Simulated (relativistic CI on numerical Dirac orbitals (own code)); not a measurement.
**Calculated levels, Cm XCI**

Computed by Dirac-Coulomb-Breit CI, orbitals from a KLI potential per configuration, a model potential for QED, unscaled Slater integrals (own radial code, finite nucleus).

Configuration list (outside the closed core 1s2): 2s2.2p2, 2s.2p3, 2p4, 2s2.2p.3s, 2s2.2p.3p, 2p3.3s, 2s2.2p.3d, 2p3.3p, 2p3.3d, 2s.2p2.3s, 2s.2p2.3p, 2s.2p2.3d, 2s2.2p.4s, 2s2.2p.4p, 2s2.2p.4d, 2s2.2p.4f, 2s2.3s2, 2s2.3s.3p, 2s2.3s.3d, 2s2.2p.5s, 2s2.3p2, 2s2.2p.5p, 2s2.2p.5d, 2s2.2p.5f, 2s2.2p.5g, 2s2.3p.3d, 2s.2p2.4s, 2s.2p2.4p, 2s.2p.3s2, 2s2.3d2, 2s.2p2.4d, 2s.2p2.4f, 2s.2p.3s.3p, 2s.2p.3s.3d, 2s.2p.3p2, 2s.2p.3p.3d. Levels of other configurations are missing.

The lowest level is 2s2.2p2 3P_0, with 67 % of that term; Hund's rules for 2s2.2p2 give 3P with J = 0, in agreement.

| No. | Configuration | Term | J | E (Ry) | % | Landé g | Lifetime (s) |
| --- | --- | --- | --- | --- | --- | --- | --- |
| 1 | 2s2.2p2 | 3P | 0 | 0.00 | 67 |  |  |
| 2 | 2s2.2p2 | 3P | 1 | 362.90 | 100 | 1.445 | 1.48e-12 |
| 3 | 2s2.2p2 | 1D | 2 | 364.05 | 66 | 1.099 | 8.60e-11 |
| 4 | 2s.2p3 | 3P° | 2 | 398.18 | 49 | 1.442 | 1.43e-11 |
| 5 | 2s.2p3 | 1P° | 1 | 407.65 | 32 | 1.103 | 5.09e-15 |
| 6 | 2s2.2p2 | 3P | 2 | 731.35 | 66 | 1.268 | 4.38e-13 |
| 7 | 2s2.2p2 | 1S | 0 | 738.25 | 67 |  | 4.17e-13 |
| 8 | 2s.2p3 | 5S° | 2 | 758.68 | 51 | 1.522 | 2.05e-14 |
| 9 | 2s.2p3 | 3D° | 3 | 762.04 | 100 | 1.261 | 2.17e-14 |
| 10 | 2s.2p3 | 3P° | 0 | 770.05 | 100 |  | 6.59e-15 |
| 11 | 2s.2p3 | 3S° | 1 | 772.38 | 54 | 1.283 | 3.34e-15 |
| 12 | 2s.2p3 | 1D° | 2 | 772.64 | 74 | 1.014 | 3.39e-15 |
| 13 | 2s.2p3 | 3P° | 1 | 773.17 | 65 | 1.243 | 6.25e-15 |
| 14 | 2p4 | 3P | 2 | 809.92 | 67 | 1.273 | 3.47e-15 |
| 15 | 2p4 | 1S | 0 | 816.98 | 65 |  | 3.29e-15 |
| 16 | 2s.2p3 | 3P° | 2 | 1133.72 | 50 | 1.419 | 6.78e-15 |
| 17 | 2s.2p3 | 1P° | 1 | 1143.13 | 34 | 1.119 | 2.81e-15 |
| 18 | 2p4 | 3P | 1 | 1175.71 | 100 | 1.445 | 2.24e-15 |
| 19 | 2p4 | 1D | 2 | 1176.87 | 67 | 1.094 | 2.28e-15 |
| 20 | 2s2.2p.3s | 3P° | 0 | 1454.09 | 100 |  | 1.05e-15 |
| 21 | 2s2.2p.3s | 3P° | 1 | 1454.34 | 67 | 1.268 | 9.02e-16 |
| 22 | 2s2.2p.3p | 3D | 1 | 1463.94 | 74 | 0.601 | 6.42e-14 |
| 23 | 2s2.2p.3p | 3P | 0 | 1470.00 | 66 |  | 3.56e-14 |
| 24 | 2s.2p2.3s | 5P | 1 | 1487.22 | 39 | 1.950 | 1.05e-15 |
| 25 | 2s.2p2.3s | 3P | 0 | 1491.83 | 67 |  | 1.10e-15 |
| 26 | 2s.2p2.3p | 3P° | 1 | 1498.17 | 33 | 1.283 | 5.67e-16 |
| 27 | 2s.2p2.3p | 3P° | 0 | 1498.43 | 54 |  | 5.16e-14 |
| 28 | 2p4 | 3P | 0 | 1548.22 | 66 |  | 1.68e-15 |
| 29 | 2s2.2p.3p | 3D | 2 | 1573.81 | 51 | 1.123 | 2.52e-14 |
| 30 | 2s2.2p.3p | 3P | 1 | 1573.93 | 49 | 1.489 | 3.05e-14 |
| 31 | 2s2.2p.3d | 3F° | 2 | 1580.17 | 75 | 0.722 | 1.27e-15 |
| 32 | 2s2.2p.3d | 3D° | 1 | 1582.31 | 50 | 0.822 | 1.40e-16 |
| 33 | 2s2.2p.3d | 3P° | 2 | 1605.67 | 29 | 1.346 | 3.53e-16 |
| 34 | 2s2.2p.3d | 3F° | 3 | 1606.72 | 45 | 1.075 | 2.21e-16 |
| 35 | 2s.2p2.3p | 3D° | 1 | 1607.88 | 29 | 1.147 | 7.79e-16 |
| 36 | 2s.2p2.3p | 3P° | 2 | 1608.00 | 23 | 1.393 | 5.59e-16 |
| 37 | 2s.2p2.3d | 3D | 1 | 1613.60 | 49 | 0.480 | 1.33e-15 |
| 38 | 2s.2p2.3d | 3D | 2 | 1613.94 | 30 | 1.069 | 1.17e-15 |
| 39 | 2s.2p2.3d | 3D | 3 | 1639.23 | 40 | 1.302 | 2.21e-16 |
| 40 | 2s.2p2.3d | 3D | 2 | 1640.85 | 27 | 1.042 | 2.20e-16 |
| 41 | 2s2.2p.3s | 3P° | 2 | 1824.38 | 99 | 1.443 | 1.44e-15 |
| 42 | 2s2.2p.3s | 1P° | 1 | 1825.38 | 66 | 1.096 | 7.47e-16 |
| 43 | 2s2.2p.3p | 3D | 2 | 1836.61 | 48 | 1.114 | 3.27e-14 |
| 44 | 2s2.2p.3p | 3P | 1 | 1836.62 | 49 | 1.427 | 3.00e-14 |
| 45 | 2s.2p2.3s | 5P | 2 | 1848.02 | 83 | 1.690 | 1.72e-15 |
| 46 | 2s.2p2.3s | 3D | 3 | 1851.05 | 65 | 1.380 | 1.51e-15 |
| 47 | 2s.2p2.3s | 3P | 1 | 1851.23 | 63 | 1.510 | 7.94e-16 |
| 48 | 2s.2p2.3s | 3D | 2 | 1854.15 | 37 | 1.168 | 8.20e-16 |
| 49 | 2s.2p2.3p | 5P° | 1 | 1858.50 | 39 | 1.822 | 1.52e-15 |
| 50 | 2s.2p2.3p | 5D° | 2 | 1859.31 | 44 | 1.288 | 8.51e-16 |
| 51 | 2s.2p2.3s | 3D | 1 | 1860.41 | 49 | 0.775 | 6.86e-16 |
| 52 | 2s.2p2.3s | 3P | 0 | 1860.51 | 100 |  | 6.68e-16 |
| 53 | 2s.2p2.3p | 3D° | 3 | 1861.49 | 32 | 1.159 | 5.89e-16 |
| 54 | 2s.2p2.3s | 1D | 2 | 1861.58 | 40 | 1.166 | 1.25e-15 |
| 55 | 2s.2p2.3s | 3P | 1 | 1861.59 | 75 | 1.516 | 1.41e-15 |
| 56 | 2s.2p2.3p | 3P° | 2 | 1866.88 | 44 | 1.407 | 7.87e-16 |
| 57 | 2s.2p2.3p | 3D° | 1 | 1869.98 | 58 | 0.871 | 5.71e-16 |
| 58 | 2s.2p2.3p | 3P° | 0 | 1870.01 | 50 |  | 5.24e-16 |
| 59 | 2s.2p2.3p | 3F° | 2 | 1870.05 | 43 | 0.889 | 8.91e-16 |
| 60 | 2s.2p2.3p | 1P° | 1 | 1876.24 | 29 | 1.108 | 7.35e-16 |
| 61 | 2p3.3s | 3P° | 2 | 1895.03 | 49 | 1.448 | 1.61e-15 |
| 62 | 2p3.3s | 1P° | 1 | 1896.08 | 32 | 1.102 | 8.00e-16 |
| 63 | 2p3.3p | 3D | 2 | 1904.71 | 25 | 1.115 | 3.57e-16 |
| 64 | 2p3.3p | 3P | 1 | 1904.75 | 32 | 1.434 | 3.55e-16 |
| 65 | 2s2.2p.3p | 3D | 3 | 1942.59 | 99 | 1.288 | 1.92e-14 |
| 66 | 2s2.2p.3p | 1P | 1 | 1942.71 | 55 | 1.293 | 1.86e-14 |
| 67 | 2s2.2p.3p | 3P | 2 | 1945.92 | 65 | 1.286 | 1.87e-14 |
| 68 | 2s2.2p.3p | 1S | 0 | 1948.83 | 66 |  | 1.54e-14 |
| 69 | 2s2.2p.4s | 3P° | 0 | 1951.02 | 95 |  | 7.59e-16 |
| 70 | 2s2.2p.4s | 3P° | 1 | 1951.15 | 65 | 1.270 | 8.80e-16 |

Energies count from the lowest computed level; ° marks odd parity; lifetimes are radiative, by E1, M1, E2, M2 decay to levels of this space only.

The mean weight of the leading LS term, summed over parents, in these 70 levels is 58 %, and that of the leading jj configuration (from the same eigenvectors) 98 %, so jj coupling describes them better and the LS labels are nominal.

At this charge energies of transitions that change n are usually good to better than 1 %, and those within a shell (Δn = 0) to a few per cent.

LS names give the leading component of a level, which can be under half, so a name can repeat, a term be missing and a line seem to break the LS rules.

Time and hardware: the run behind this needed 5 s of wall time on one thread (processor not recorded).
